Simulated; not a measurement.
Computed order of ionisation of seaborgium. At each step one electron was removed from each of the four highest sub-shells of the ion before, moves of one valence electron (up to charge 6) and the configuration listed by NIST were tried, and the lowest configuration was kept. Level of theory: Dirac Kohn-Sham, BLYP, spin-unpolarised, spherical densities, finite nucleus; Fermi nuclear charge, rms radius of each element as measured or else 0.836 A^(1/3) + 0.57 fm (a radial shooting solver on a logarithmic mesh with Libxc functionals). Sub-shells are occupied by j as written (lower j first in brackets).

\begin{tabular}{lrrrrrr}
species & lowest configuration found & NIST configuration & margin to the next tried (eV) & IE (eV) & NIST IE (eV) & kind \\ \hline
Sg14+ & [Hg] 5f(5/2: 6, 7/2: 4) 6p(1/2: 2, 3/2: 0) & differs (not computed) & 4.582 & 284.72 & 306 & theory \\
Sg15+ & [Hg] 5f(5/2: 6, 7/2: 3) 6p(1/2: 2, 3/2: 0) & differs (not computed) & 4.742 & 312.24 & 339 & theory \\
Sg16+ & [Hg] 5f(5/2: 6, 7/2: 2) 6p(1/2: 2, 3/2: 0) & - & 4.905 & 340.42 & - &  \\
Sg17+ & [Hg] 5f(5/2: 6, 7/2: 1) 6p(1/2: 2, 3/2: 0) & - & 5.069 & 369.24 & - &  \\
Sg18+ & [Hg] 5f(5/2: 6, 7/2: 0) 6p(1/2: 2, 3/2: 0) & - & 0.992 & 395.39 & - &  \\
Sg19+ & [Hg] 5f(5/2: 6, 7/2: 0) 6p(1/2: 1, 3/2: 0) & - & 8.702 & 418.38 & - &  \\
Sg20+ & [Hg] 5f(5/2: 6, 7/2: 0) & - & 11.411 & 455.82 & - &  \\
Sg21+ & [Hg] 5f(5/2: 5, 7/2: 0) & - & 24.134 & 487.10 & - &  \\
Sg22+ & [Hg] 5f(5/2: 4, 7/2: 0) & - & 19.837 & 518.97 & - &  \\
Sg23+ & [Hg] 5f(5/2: 3, 7/2: 0) & - & 15.375 & 551.40 & - &  \\
Sg24+ & [Hg] 5f(5/2: 2, 7/2: 0) & - & 10.749 & 584.40 & - &  \\
Sg25+ & [Hg] 5f(5/2: 1, 7/2: 0) & - & 5.963 & 617.95 & - &  \\
Sg26+ & [Hg] & - & 1.021 & 647.96 & - &  \\
Sg27+ & [Xe] 4f14 5d10 6s1 & - & 177.01 & 674.12 & - &  \\
\end{tabular}

Reference values: NIST Atomic Spectra Database (exp. = measured, semi-emp. = semi-empirical, theory = theoretical value adopted there). Spin polarisation and multiplet splitting are left out, so open shells lie too high by an amount that depends on their filling.

Beside tabulated values, note that spin-unpolarised runs miss the spin-polarisation part of the exchange energy of open shells.

Timing: 15 timed runs behind this took 0.19 to 0.24 s of wall time each (median 0.23 s), on one thread (processor not recorded).
